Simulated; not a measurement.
Reactions of `[NH2][Sn][Cl]`.

Gas-phase electronic energies from the program, PBE0-D4/def2-TZVP geometries. CBS: MP2 limit from def2 TZ/QZ plus the TZ coupled-cluster correction, frozen cores. This one scheme is used for every species. def2 core potentials past Kr. For Ge, Mg, Mo, Nb, Sn outer-core shells are correlated without core-valence functions, which leaves a few kJ/mol of doubt a bond. Scalar relativity is left out up to krypton. Each species was taken in one conformer, which may not be the lowest.

```
                                                                                                                           reaction  CCSD/CBS(def2) (kJ/mol)
                                                      `[NH2][Sn][Cl]` + `CO[SiH2][S][GeH3]` → `C[O][Sn][NH2]` + `Cl[SiH2][S][GeH3]`                       80
                                                                                    `[NH2][Sn][Cl]` + CH₃SH → `C[S][Sn][NH2]` + HCl                       50
                                                                                    `[NH2][Sn][Cl]` + CH₃OH → `C[O][Sn][NH2]` + HCl                       77
                                                                `[NH2][Sn][Cl]` + `COB(O)O[SiH3]` → `[SiH3][O][Sn][Cl]` + `COB(N)O`                      -21
                                                                                       `[NH2][Sn][Cl]` + H–F → `[NH2][Sn][F]` + HCl                       33
                                      `[NH2][Sn][Cl]` + `[F][Nb]([F])([F])([F])[F]` → `[NH2][Sn][F]` + `[F][Nb]([F])([F])([F])[Cl]`                       57
`[NH2][Sn][Cl]` + `[CH3][Mg-]1[O]C(C(F)(F)F)=CC(C(F)(F)F)=[O+]1` → `FC(F)(F)C1=CC(C(F)(F)F)=[O+][Sn-]([Cl])[O]1` + `[CH3][Mg][NH2]`                      107
                                                                                        `[NH2][Sn][Cl]` + H–F → `[F][Sn][Cl]` + NH₃                      -57
                                                                                      `[NH2][Sn][Cl]` + H₂O → `[NH2][Sn][OH]` + HCl                       80
                                        `[NH2][Sn][Cl]` + `[NH]=[Mo](=[NH])([F])[F]` → `[F][Sn][Cl]` + `[NH]=[Mo](=[NH])([NH2])[F]`                      -14
```

(1) Give the CCSD(T)/CBS values in the same order. (Estimate.)

Largest T1 diagnostic: 0.022, for `[NH]=[Mo](=[NH])([F])[F]`.

Results:

(1) The calculation gave: 76, 45, 74, -21, 33, 53, 103, -56, 79, -14 kJ/mol.

Wall times of runs on species here (2 to 19 atoms): PBE0-D4/def2-TZVP relaxation (24 runs), 0.65 to 63 s each on 2 to 11 threads, plus one NVIDIA H100 GPU for 4 of the runs; PBE0-D4/def2-TZVP vibrational analysis (21 runs), 0.8 s to 2.9 min each on 2 to 11 threads, plus one NVIDIA H100 GPU for one of the runs. They ran on various AMD EPYC, Arm Neoverse and Intel Xeon processors (where recorded). Some hosts and some GPUs were shared, so the times are rough. The program was a development build.
